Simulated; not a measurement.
The same path of CH₅BrSeSi (9 atoms, charge 0, multiplicity 1) was run twice with different band settings. Lost on the way: Si2–H8. Made: Se3–H8.

Theory: RKS BLYP-D4/def2-SVP.

Relaxed end points:

```xyz
9
Properties=species:S:1:pos:R:3
C -0.753 0.818 -0.484
Si -0.076 -0.713 0.384
Se 1.902 -0.283 1.502
Br 0.147 -2.350 -1.179
H -0.917 1.630 0.253
H -1.714 0.582 -0.985
H -0.039 1.176 -1.252
H -0.991 -1.229 1.449
H 2.531 0.324 0.295
```

```xyz
9
Properties=species:S:1:pos:R:3
C -0.894 0.695 -0.629
Si -0.967 -1.168 -0.081
Se 1.332 -0.930 1.487
Br 0.474 -2.061 -1.746
H -1.223 1.360 0.198
H -1.632 0.814 -1.454
H 0.087 1.041 -1.015
H 0.929 0.056 2.538
H 1.984 0.147 0.686
```

Common settings: climbing image yes; spring 5.0 eV/Å²; optimiser quadratic models (default); start path through a guess of the saddle point; force threshold 0.03 eV/Å; iteration limit 60; end points relaxed.

| run | movable images |
| --- | --- |
| 1 | 7 |
| 2 | 1 |

**Question.** What does each run give, and how far can it be trusted?

**Answer.** Run 1: converged after 18 iterations, highest image 2.153 eV above the first end. Neighbouring images differ by up to 1.7 eV, so the band resolves the path poorly. A vibrational analysis at the climbing image gives one clearly imaginary mode, 368i cm⁻¹: a first-order saddle point.
Run 2: converged after 19 iterations, highest image 2.153 eV above the first end. Neighbouring images differ by up to 2.2 eV, so the band resolves the path poorly. Another band between the same ends (7 images) ends at a top of the same energy, where a vibrational analysis finds 1 clearly imaginary mode. So few images can step over the top or miss a turn of the path.
The orbitals stay closed-shell, which can raise the energy where a bond breaks towards radicals; this wasn't checked here.

Wall time of the runs: BLYP-D4/def2-SVP relaxation (2 runs, 9 atoms), 15 to 34 s each; BLYP-D4/def2-SVP vibrational analysis, 52 s; BLYP-D4/def2-SVP path search (2 runs, 9 atoms), 34 s to 3.4 min each. They ran on 2 threads of Intel Xeon Platinum 8488C (Sapphire Rapids). Launch command: `dft run input.yaml --threads 2 --pin off --max-ram 3072MiB --backend cpu --events-out ev --progress --plain --runs-dir out`. The times give a sense of scale, and aren't a controlled comparison. The hosts were shared with other jobs. The program was a development build.
